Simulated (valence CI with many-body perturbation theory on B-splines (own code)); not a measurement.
Level structure of Lr LIII

Level of theory: valence CI with perturbative core correlation (CI+MBPT): five valence electrons over a frozen Dirac-Fock core [Kr] 4d10, a basis of 7 s, 7 p, 7 d, 7 f, 4 g, 2 h functions for each j, with the one-electron correlation potential Σ1, the two-electron term Σ2, the three-electron term Σ3, Breit, model QED; selected CI, second order for the rest, scaled by the run's own slope (own B-spline code, finite nucleus).

No measured spectrum was set against this ion. As an estimate, large intervals hold to a few tenths of a per cent, small ones and those within an open d or f shell to about a per cent. Among the levels kept, up to 910 cm⁻¹ of a level comes from second order outside the variational space, and about a tenth of that is noise between levels of different J, which matters for small intervals. Only levels of the ground parity were solved; by the run's estimate the other parity begins above the list, which can be wrong where configurations are misplaced.

Levels 46 to 90 of 193, with energies above the lowest level, (4f5/2^5) J=5/2. "Leading %" is the weight of the configuration and term that name the level; weights of strongly mixed levels are sums over their largest components and can fall short. In the jj column 3d3/2^4 stands for four electrons in 3d with j = 3/2. Lifetimes count E1, E2, E3, M1 and M2 decay at the calculated energies, and are blank where another channel may lead or the interval is too uncertain; long ones can be off by a factor of two.

```csv
No.,Configuration,Term,J,E (eV),Leading %,Leading jj,g,Lifetime
46,4f5,2H°,11/2,64.769,37,4f5/2^3 4f7/2^2 (95 %),1.060,
47,4f5,2G°,9/2,64.954,26,4f5/2^3 4f7/2^2 (89 %),1.033,25.0 μs
48,4f5,2D°,5/2,65.277,36,4f5/2^3 4f7/2^2 (96 %),1.201,13.7 μs
49,4f5,4G°,7/2,65.344,27,4f5/2^3 4f7/2^2 (91 %),1.117,5.71 μs
50,4f5,2I°,13/2,65.625,30,4f5/2^3 4f7/2^2 (95 %),1.044,11.7 μs
51,4f5,4P°,1/2,68.971,49,4f5/2^3 4f7/2^2 (97 %),1.397,3.55 μs
52,4f5,4D°,3/2,69.553,30,4f5/2^3 4f7/2^2 (90 %),1.064,2.94 μs
53,4f5,4I°,9/2,70.300,20,4f5/2^3 4f7/2^2 (88 %),1.010,3.80 μs
54,4f5,6P°,7/2,70.747,36,4f5/2^3 4f7/2^2 (81 %),1.226,6.94 μs
55,4f5,4I°,13/2,71.174,25,4f5/2^3 4f7/2^2 (86 %),1.092,6.06 μs
56,4f5,2H°,11/2,73.089,25,4f5/2^3 4f7/2^2 (73 %),1.094,
57,4f5,4K°,17/2,73.222,40,4f5/2^3 4f7/2^2 (89 %),1.071,34.7 μs
58,4f5,2H°,9/2,74.992,31,4f5/2^3 4f7/2^2 (90 %),1.004,20.3 μs
59,4f5,6H°,15/2,75.516,26,4f5/2^2 4f7/2^3 (62 %),1.102,4.35 μs
60,4f5,4I°,11/2,76.910,26,4f5/2^2 4f7/2^3 (75 %),1.054,2.15 μs
61,4f5,6H°,13/2,77.066,25,4f5/2^2 4f7/2^3 (59 %),1.069,3.66 μs
62,4f5,2K°,15/2,77.455,27,4f5/2^2 4f7/2^3 (50 %),1.071,4.74 μs
63,4f5,4D°,5/2,77.809,22,4f5/2^3 4f7/2^2 (64 %),1.118,4.72 μs
64,4f5,2F°,7/2,78.123,30,4f5/2^3 4f7/2^2 (62 %),1.127,4.94 μs
65,4f5,4F°,9/2,78.484,24,4f5/2^3 4f7/2^2 (80 %),1.136,
66,4f5,2H°,11/2,78.510,32,4f5/2^3 4f7/2^2 (89 %),1.096,
67,4f5,2K°,13/2,78.920,31,4f5/2^3 4f7/2^2 (68 %),1.045,
68,4f5,4F°,5/2,79.047,30,4f5/2^2 4f7/2^3 (59 %),1.016,2.57 μs
69,4f5,4H°,7/2,79.106,22,4f5/2^2 4f7/2^3 (76 %),1.035,2.04 μs
70,4f5,4F°,5/2,79.601,36,4f5/2^3 4f7/2^2 (64 %),0.990,4.03 μs
71,4f5,4K°,17/2,79.962,40,4f5/2^2 4f7/2^3 (94 %),1.064,3.72 μs
72,4f5,4G°,9/2,80.184,27,4f5/2^2 4f7/2^3 (76 %),1.113,2.52 μs
73,4f5,4D°,3/2,80.271,26,4f5/2^2 4f7/2^3 (51 %),1.261,4.03 μs
74,4f5,4M°,19/2,80.291,62,4f5/2^2 4f7/2^3 (98 %),1.040,4.34 μs
75,4f5,4D°,3/2,81.715,36,4f5/2^2 4f7/2^3 (58 %),1.117,3.01 μs
76,4f5,4I°,9/2,81.961,26,4f5/2^2 4f7/2^3 (93 %),1.050,2.51 μs
77,4f5,4M°,21/2,82.094,51,4f5/2^2 4f7/2^3 (97 %),1.045,
78,4f5,4K°,15/2,82.129,51,4f5/2^2 4f7/2^3 (91 %),1.045,
79,4f5,4P°,1/2,82.149,61,4f5/2^2 4f7/2^3 (80 %),1.605,2.90 μs
80,4f5,4L°,19/2,82.446,50,4f5/2^2 4f7/2^3 (99 %),1.063,4.80 μs
81,4f5,4D°,1/2,83.085,50,4f5/2^3 4f7/2^2 (63 %),0.797,
82,4f5,6F°,11/2,83.611,24,4f5/2^2 4f7/2^3 (82 %),1.153,3.26 μs
83,4f5,2G°,7/2,83.914,26,4f5/2^3 4f7/2^2 (61 %),1.029,
84,4f5,2M°,17/2,84.204,41,4f5/2^2 4f7/2^3 (96 %),1.010,
85,4f5,4H°,13/2,84.334,38,4f5/2^2 4f7/2^3 (95 %),1.063,3.51 μs
86,4f5,4G°,5/2,84.736,23,4f5/2^2 4f7/2^3 (88 %),1.003,2.05 μs
87,4f5,4K°,11/2,84.851,23,4f5/2^2 4f7/2^3 (93 %),1.039,2.99 μs
88,4f5,4F°,7/2,85.366,36,4f5/2^2 4f7/2^3 (82 %),1.207,
89,4f5,2H°,9/2,85.909,34,4f5/2^3 4f7/2^2 (60 %),1.047,
90,4f5,4H°,7/2,86.224,24,4f5/2^2 4f7/2^3 (78 %),0.978,2.59 μs
```

Where two levels of one J and parity lie close, their mixing, g and order are uncertain.

Run time: the calculation behind this took 5.5 min of wall time on one thread of Intel Xeon at 2.3 GHz. The host was shared with other jobs, which can slow a run.
